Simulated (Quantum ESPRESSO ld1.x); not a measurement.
Rn2+, configuration [Hg] 6p4 (the NIST ground configuration).

All-electron calculation, scalar-relativistic Kohn-Sham, LDA (Slater exchange, Perdew-Zunger correlation), spin-polarised, spherical densities, point nucleus; open shells are filled with parallel spins first. Program: ld1.x of Quantum ESPRESSO 7.5.

Energy parts (eV):
| part | energy |
|---|---|
| total | -640643.1 |
| kinetic | 735071.6 |
| electron-nucleus | -1606535.3 |
| Hartree | 241889.5 |
| exchange-correlation | -11068.9 |

Orbitals (lengths in bohr, moments of r in powers of bohr; <r^-3> diverges for s and p1/2):
orbital  occ.  eigenvalue (eV)  <r^-3>      <r^2>       <r^4>
1s up       1         -98597.6       -  0.0003151   2.781e-07
1s down     1         -98597.5       -  0.0003151   2.781e-07
2s up       1         -17971.9       -   0.004752  0.00003934
2s down     1         -17971.9       -   0.004752  0.00003934
2p up       3         -15241.9   35840   0.004121  0.00003378
2p down     3         -15241.8   35840   0.004121  0.00003378
3s up       1         -4422.41       -    0.03049    0.001401
3s down     1         -4422.38       -    0.03049    0.001401
3p up       3         -3650.92    8466    0.03199    0.001601
3p down     3         -3650.88    8466    0.03199    0.001601
3d up       5         -2912.28   994.7    0.02653    0.001229
3d down     5         -2912.24   994.7    0.02653    0.001229
4s up       1         -1068.76       -     0.1436     0.02962
4s down     1         -1068.71       -     0.1436     0.02961
4p up       3         -816.214    2143     0.1657     0.04026
4p down     3         -816.157    2143     0.1657     0.04025
4d up       5         -539.219   225.6     0.1834     0.05240
4d down     5         -539.156   225.6     0.1834     0.05239
4f up       7         -237.089   48.01     0.1963     0.07192
4f down     7         -237.023   48.02     0.1963     0.07188
5s up       1         -221.846       -     0.6598      0.6181
5s down     1         -221.706       -     0.6596      0.6174
5p up       3         -147.832   450.1     0.8517       1.056
5p down     3         -147.673   450.4     0.8505       1.052
5d up       5         -66.3133   34.75      1.322       2.770
5d down     5         -66.0123   34.97      1.312       2.717
6s up       1         -41.3358       -      3.642       19.24
6s down     1         -40.2808       -      3.623       19.13
6p up       3         -25.7155   60.30      5.614       46.71
6p down     1         -24.5652   60.17      5.685       48.42

The highest occupied level is 6p down at -24.565 eV. Spin moment in Bohr magnetons: 2.

Time and hardware: the calculation behind this took 0.91 s of wall time on one thread (processor not recorded).
